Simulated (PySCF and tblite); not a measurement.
The numbers below are computed, except where a source is named.
Dynamics report: rotation

System: C₇H₉NO, numbered as in [CH2:1]=[CH:2][N:3]1[CH2:4][C:5]([CH3:6])=[CH:7][C:8]1=[O:9].

Motion: rotation about the C2–N3 bond (torsion C1–C2–N3–C4 from 0° to 180°, rising). Level: PBE0/pcSseg-1 + D3(BJ) on GFN2-xTB stationary points, with GFN2-xTB thermal terms. Rates follow Eyring's equation with the number of equivalent paths and no tunnelling. Programs: tblite and PySCF.

| point | symmetry | E(GFN2) kcal/mol | E(DFT) kcal/mol | ZPE change kcal/mol | lowest mode cm⁻¹ | dipole D |
| --- | --- | --- | --- | --- | --- | --- |
| start | Cs | 0.0 | 0.0 | 0.00 | 96 | 4.85 |
| saddle | C1 | 8.7 | 10.2 | -0.62 | 136i | 4.95 |
| end | Cs | 2.3 | 3.5 | -0.11 | 73 | 5.22 |

- Electronic barrier: 10.2 kcal/mol
- Barrier with zero-point energy: 9.6 kcal/mol
- ΔH‡ (298 K): 9.3 kcal/mol
- ΔS‡ (298 K, symmetry apart): -1.8 cal/(mol K)
- Paths: 2 equivalent paths
- End point: a different minimum
- Mean lifetime of the start against this motion at 298 K: 1.4 µs
- Cost: 110 s on 1 thread of INTEL XEON PLATINUM 8581C @ 2.10GHz (shared host) (rough), peak memory 0.9 GiB, launched as `OMP_NUM_THREADS=1 python ens_run.py task.json out`

```tsv
T/K	ΔG‡ kcal/mol	k s⁻¹	ΔG kcal/mol	k back s⁻¹
150	9.7	0.054	3.4	4080
200	9.7	207	3.4	9.4×10⁵
250	9.8	2.9×10⁴	3.4	2.5×10⁷
298	9.9	7.3×10⁵	3.4	2.1×10⁸
350	10.0	8.6×10⁶	3.4	1.1×10⁹
400	10.1	5×10⁷	3.4	3.6×10⁹
500	10.4	6×10⁸	3.4	1.9×10¹⁰
```

ΔG and ΔG‡ leave out symmetry numbers and mirror images; rates count paths: 2 out, 2 back.

Hardware used: one thread of Intel Xeon Platinum 8581C. The machine was shared with other jobs.
